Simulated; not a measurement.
Reactions of CH6AlBrSi (`[CH3][Al]([SiH3])[Br]`).

Program: an electronic-structure code. Geometries: PBE0-D4/def2-TZVP. ΔE: electronic, gas phase. CBS: MP2 limit from def2 TZ/QZ plus the TZ coupled-cluster correction, frozen cores. This one scheme is used for every species. DFT in def2-TZVPP. For Br, Ga outer-core shells are correlated without core-valence functions, which leaves a few kJ/mol of doubt a bond. Scalar relativity is left out up to krypton. Each species was taken in one conformer, which may not be the lowest.

```csv
reaction,PBE-D4 (kcal/mol),ωB97M-V (kcal/mol),ωB97X-V (kcal/mol),r2SCAN-D4 (kcal/mol),CCSD(T)/CBS(def2) (kcal/mol)
`[CH3][Al]([SiH3])[Br]` + `[OH][Ga]([OH])[O][SiH3]` → `[CH3][Al]([SiH3])[O][SiH3]` + `[OH][Ga]([OH])[Br]`,-11.9,-12.1,-11.6,-12.2,-10.9
`[CH3][Al]([SiH3])[Br]` + SiH₄ → `[CH3][Al]([SiH3])[SiH3]` + HBr,36.3,42.0,40.6,40.3,41.2
`[CH3][Al]([SiH3])[Br]` + `OB(O)O[SiH3]` → `OB(O[SiH3])O[SiH3]` + `[CH3][AlH][Br]`,-10.3,-17.3,-16.0,-14.8,-16.0
`[CH3][Al]([SiH3])[Br]` + `NCSCO` → `OCSC[SiH3]` + `[CH3][Al]([NH2])[Br]`,-31.8,-38.5,-36.0,-36.2,-37.7
`[CH3][Al]([SiH3])[Br]` + `CNBN` → `CN(C)BN` + `[SiH3][AlH][Br]`,17.5,17.9,16.7,18.4,17.4
```

Largest T1 diagnostic: 0.014, for `[OH][Ga]([OH])[O][SiH3]`.

Wall times of runs on species here: PBE0-D4/def2-TZVP vibrational analysis (12 runs), 3.5 s to 3 min each. They ran on 2 to 4 threads of various AMD EPYC, Arm Neoverse and Intel Xeon processors (where recorded), plus one NVIDIA H100 GPU for one of the runs. Some shared hosts and GPUs; development build.
